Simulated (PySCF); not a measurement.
Spectroscopy problems

- structure optimised with GFN2-xTB
- PBE0/pcSseg-1 with gauge-including orbitals
- code: PySCF 2.14
- a single conformation, non-relativistic, no solvent model, equivalent nuclei averaged

References, each an isolated molecule treated in the same way: TMS for ¹H (σ = 31.72 ppm) and ¹³C (σ = 186.93 ppm). Where no couplings were computed, multiplicities follow the n + 1 count of equivalent neighbours, and m marks all less simple cases (inequivalent or close neighbours, rings, F or P nearby). Shifts are as computed. Against solution values, carbons near 30 ppm lie about +3 ppm off and those near 130 ppm about +5 ppm. Of 1211 compounds with measured shifts, 218 miss one by over three times the rms of a fit or turn the order of signals round; such compounds aren't used in these exercises. OH and NH positions are gas-phase values without hydrogen bonding to other molecules.

Question: C₆H₁₀O₃Si. ¹H NMR (600 MHz, computed): δ 3.89 (m, 1H), 2.12 (br s, 1H), 2.05 (br s, 1H), 1.31 (m, 1H), 1.15 (m, 1H), 1.02 (m, 1H), 0.82 (m, 1H), 0.03 (s, 3H). ¹³C{¹H} NMR (computed): δ 89.9 (C), 70.9 (CH), 57.3 (CH), 19.0 (CH2), 11.2 (CH), -3.9 (CH3). What is it?

Answer: SMILES C#C[C@@H]1C[C@H]1O[Si](C)(O)O. Rings plus π bonds: 3 (1 ring in the answer). 6 carbon signals for 6 carbons: no two carbons are equivalent. Carbon types of the structure: 1 × C, 3 × CH, 1 × CH2, 1 × CH3, leaving 2 H on heteroatoms. δC 89.9: alkyne carbon; the triple bond shields along its axis, which puts it between sp3 and sp2 carbons. δC 70.9: terminal alkyne carbon; the triple bond shields along its axis, which puts it between sp3 and sp2 carbons. δC 57.3, 19.0, 11.2: three-membered-ring carbon. δC -3.9: methyl carbon bonded to Si; an electropositive neighbour leaves it electron-rich and shielded.

This is the structure that produced the data.

Question: C₆H₁₃N₃Si. ¹H NMR (300 MHz, computed): δ 7.91 (s, 1H), 4.55 (s, 3H), 1.72 (s, 9H). ¹³C{¹H} NMR (computed): δ 147.1, 137.5, 59.9, 31.5. Identify the compound.

Answer: SMILES CC(C)(C)n1ncc([SiH3])n1. The formula gives 3 degrees of unsaturation (1 ring in the answer). 4 carbon signals for 6 carbons: some carbons are equivalent by symmetry or fast rotation. Carbon types of the structure: 2 × C, 1 × CH, 3 × CH3, leaving 3 H on heteroatoms. δC 147.1: aromatic CH next to a ring nitrogen; the adjacent pyridine-type nitrogen withdraws density from it. δC 137.5: substituted aromatic carbon next to a ring nitrogen. δC 59.9: fully substituted sp3 carbon bonded to N; deshielded by the electronegative neighbour. δC 31.5: methyl carbon; saturated and bonded to C and H only.

This is the structure that produced the data.

Of two timed runs behind this (PBE0/pcSseg-1 NMR shielding; inputs of 20 to 23 atoms), the shorter took 73 s of wall time and the longer 93 s, on one thread of Arm Neoverse V1 or Intel Xeon Platinum 8488C. The hosts were shared with other jobs, which can slow a run.
